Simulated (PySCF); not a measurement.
B3LYP-D3(BJ)/def2-SVP geometry optimisation, gas phase with PySCF 2.14 and geomeTRIC: [Cr(CO)5]-, charge -1, multiplicity 2. Start (GFN2-xTB, shaken):

```
11

Cr   -0.0119    0.0072   -0.0946
C    -0.0184   -0.0302    1.7586
O     0.0138   -0.0396    2.9381
C     1.8051    0.0303   -0.4069
O     2.9504    0.0373   -0.7112
C     0.0145    1.8083   -0.4315
O     0.0013    2.9401   -0.7637
C    -1.8394   -0.0190   -0.4344
O    -2.9628   -0.0066   -0.7941
C    -0.0105   -1.8230   -0.4221
O    -0.0126   -2.9628   -0.7409
```

| step | E − E(start) / kcal mol⁻¹ | largest force / Eh bohr⁻¹ |
| --- | --- | --- |
| 0 | 0.00 | 0.04688 |
| 1 | -2.21 | 0.01766 |
| 2 | -3.06 | 0.01582 |
| 3 | -3.82 | 0.00581 |
| 4 | -2.15 | 0.01823 |
| 5 | -3.91 | 0.00629 |
| 6 | -4.29 | 0.00509 |
| 7 | -4.54 | 0.00334 |
| 8 | -4.58 | 0.00167 |
| 9 | -4.59 | 0.00072 |
| 10 | -4.60 | 0.00016 |

The optimisation met its thresholds. End point:

```
11

Cr   -0.0045   -0.0045   -0.2481
C    -0.0177   -0.0079    1.5716
O    -0.0266   -0.0092    2.7391
C     1.8649    0.0077   -0.4468
O     3.0231    0.0149   -0.5606
C    -0.0144    1.8641   -0.4551
O    -0.0191    3.0220   -0.5725
C    -1.8708   -0.0172   -0.4739
O    -3.0273   -0.0270   -0.6047
C     0.0078   -1.8720   -0.4629
O     0.0141   -3.0290   -0.5887
```

Metal–donor distances, start → end: C2 1.854 → 1.820 Å, C4 1.844 → 1.880 Å, C6 1.832 → 1.880 Å, C8 1.859 → 1.880 Å, C10 1.859 → 1.880 Å.

No frequencies were computed, so the end point may be a saddle point.

The job took 9 min on one thread of Arm Neoverse N1 (shared host), with 171 basis functions and a peak of 0.76 GiB, launched as `OMP_NUM_THREADS=1 python lf_run.py task.json out`.
